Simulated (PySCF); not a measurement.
Compound: C3H7FOSi.
Z-matrix (Å and degrees, GFN2-xTB geometry), rows numbered from 1:
```
F 
C   1  1.3925
C   2  1.5238  1  109.45
C   3  1.5301  2  106.92  1   -84.67
O   4  1.4123  3  109.04  2   -38.54
Si  5  1.6305  4  115.24  3    27.15
H   2  1.0916  1  105.20  3   120.32
H   3  1.0899  2  111.76  1    37.09
H   3  1.0907  2  108.25  1   157.51
H   4  1.0947  3  110.26  2    80.72
H   4  1.0927  3  112.07  2  -157.75
H   6  1.4547  2  110.30  1   -15.03
H   6  1.4562  2  112.54  1  -147.44
```

The closed-shell SCF was solved with PySCF and density fitting under several settings on one GFN2-xTB geometry (grid level 2 and gas phase unless stated).

```json
{"settings": "PBE0/pcSseg-1", "basis functions": "144", "SCF cycles": "13", "E (Eh)": "-582.6239", "HOMO (eV)": "-7.99", "LUMO (eV)": "0.48", "dipole (D)": "1.60"}
{"settings": "PBE0/def2-SVPD", "basis functions": "186", "SCF cycles": "13", "E (Eh)": "-582.3767", "HOMO (eV)": "-8.04", "LUMO (eV)": "0.23", "dipole (D)": "1.61"}
{"settings": "OPBE/6-31++G**, energy threshold 1e-07 Eh", "basis functions": "154", "SCF cycles": "9", "E (Eh)": "-582.9126", "HOMO (eV)": "-6.48", "LUMO (eV)": "-0.68", "dipole (D)": "1.61"}
{"settings": "mPW1PW91/pcSseg-1, IEF-PCM methanol", "basis functions": "144", "SCF cycles": "12", "E (Eh)": "-583.0110", "HOMO (eV)": "-7.96", "LUMO (eV)": "0.63", "dipole (D)": "2.10"}
```

Q: Estimate the rows for these settings: (1) PW91/MINI, IEF-PCM dichloromethane; (2) HCTH407/6-311G**, start guess huckel, energy threshold 1e-11 Eh.

A: 
```
                                                       settings  basis functions  SCF cycles     E (Eh)  HOMO (eV)  LUMO (eV)  dipole (D)
                             PW91/MINI, IEF-PCM dichloromethane               41          12  -579.2002      -6.90      -0.72        1.54
HCTH407/6-311G**, start guess huckel, energy threshold 1e-11 Eh              158          17  -583.1608      -6.58      -0.53        1.47
```

Q: Over all rows, what range does the HOMO–LUMO gap span?

A: From 5.80 eV (OPBE/6-31++G**, energy threshold 1e-07 Eh) to 8.59 eV (mPW1PW91/pcSseg-1, IEF-PCM methanol). The functional of the narrowest has no exact exchange, that of the widest 25 % exact exchange.

Q: And the dipole moment?

A: From 1.47 D (HCTH407/6-311G**, start guess huckel, energy threshold 1e-11 Eh) to 2.10 D (mPW1PW91/pcSseg-1, IEF-PCM methanol); the largest is 1.43 times the smallest, and the median is 1.60 D.

Q: Compare two rows with the functional PBE0: PBE0/pcSseg-1 and PBE0/def2-SVPD. Which energy is lower, and by how much?

A: PBE0/pcSseg-1 (144 functions) lies 0.2472 Eh or 155 kcal/mol below PBE0/def2-SVPD (186 functions). The smaller set gives the lower energy; the two sets aren't nested, so the variational bound doesn't order them by size.

Cycle counts include a coarse-grid stage where the run had one. All basis functions are spherical, in the Pople sets too. One conformer (not necessarily the lowest) at the GFN2-xTB geometry, without vibrations or thermal averaging.

Wall-clock times with 13 atoms in the input: PW91/MINI NMR shielding, 4.4 s; mPW1PW91/pcSseg-1 NMR shielding, 14 s; PBE0/pcSseg-1 NMR shielding, 14 s; TDDFT PBE0/def2-SVPD, 23 s; TDDFT OPBE/6-31++G**, 27 s; TDDFT HCTH407/6-311G**, 40 s. They ran on one thread of Arm Neoverse V1. The times give a sense of scale, and aren't a controlled comparison. The hosts were shared with other jobs, which can slow a run.
